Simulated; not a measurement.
Ideal-gas functions of `[F][GeH]1[CH2][NH]1` at 400 K and 1 bar, from a frequency run at PBE0-D4/def2-TZVP.

Molar mass 121.66 g/mol, point group C1 (symmetry number 1), electronic degeneracy 1, moments of inertia 47.496, 125.312, 134.647 u Å². Harmonic wavenumbers (cm⁻¹, unscaled): 194, 207, 471, 565, 619, 682, 717, 729, 779, 981, 994, 1095, 1242, 1461, 2235, 3099, 3183, 3572.

Use S(trans) = R[1.5 ln M + 2.5 ln T − 1.1517]; rotational temperatures θ = 24.2544 K / I; S(rot) = R[ln(√π/σ · √(T³/θAθBθC)) + 1.5]; for each mode x = 1.438777 ν̃/T, S = R[x/(eˣ − 1) − ln(1 − e⁻ˣ)] and H = RT x/(eˣ − 1); 1 cm⁻¹ = 0.0119627 kJ/mol; R = 8.31446 J/(mol·K).

By hand: the entropy, in J/(mol·K).

Translation 174.8. Rotation: θ = 0.5107, 0.1936, 0.1801 K, giving 108.7. Vibration, mode by mode: 11.47, 10.96, 4.86, 3.72, 3.19, 2.67, 2.42, 2.33, 2.03, 1.13, 1.09, 0.81, 0.53, 0.27, 0.02, 0.00, 0.00, 0.00, in all 47.5. Electronic 0.0. Sum 331.0 J/(mol·K).

By hand: H − E and G − E in kJ/mol, counted from the electronic energy.

Zero-point energy ½ × 22825 × 0.0119627 = 136.5; thermal vibration 11.7; translation, rotation and pV give 4 RT = 13.3. H − E = 161.5 kJ/mol, and G − E = 161.5 − 400 × 331.0/1000 = 29.1 kJ/mol.

Vibration gives 14 % of the entropy. The sum counts one conformer and one mirror image; others add a mixing term.

Wall-clock times of runs on this molecule (8 atoms): PBE0-D4/def2-TZVP relaxation, 37 s; PBE0-D4/def2-TZVP vibrational analysis, 2.6 min. They ran on 2 threads of Intel Xeon Platinum 8259CL. The hosts were shared, and the program was a development build.
